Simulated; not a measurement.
The gradient vanishes at this geometry of SiCF4 (point group C2v).

```xyz
6

Si     0.0000     0.0000    -0.8072
C      0.0000     0.0000     0.9037
F      1.0354     0.8053    -1.7059
F     -1.0354    -0.8053    -1.7059
F      0.8791     0.6837     1.6575
F     -0.8791    -0.6837     1.6575
```
Charge 0, spin multiplicity 1.

Q: A frequency calculation with PBE-D3(BJ)/def2-TZVP, restricted follows. What does it show?

A: First-order saddle, 302i cm⁻¹. Harmonic wavenumbers (cm⁻¹): 302i, 124, 136, 262, 337, 360 (the lowest ones). The lowest imaginary mode moves mainly Si1, C2, F3, F4. Stepping along it and relaxing lowers the energy by 42.8 kJ/mol: the network is kept, and the end is three-dimensional, 5 bonds (1 C with 3 neighbours, 4 F with 1 neighbour, 1 Si with 3 neighbours), SMILES FC(F)=[Si](F)F (that point against this one: C–Si 1.89 against 1.71 Å; sorted bond angles differing by up to 17°; F–C–Si–F torsions 54/169° against 0/180°), and the point group is then Cs (minimum). The finite-difference Hessian keeps the D3 coordination weights fixed. Another start of this set ends 35.92 kJ/mol lower than the final point (F[C][Si](F)(F)F; Cs).
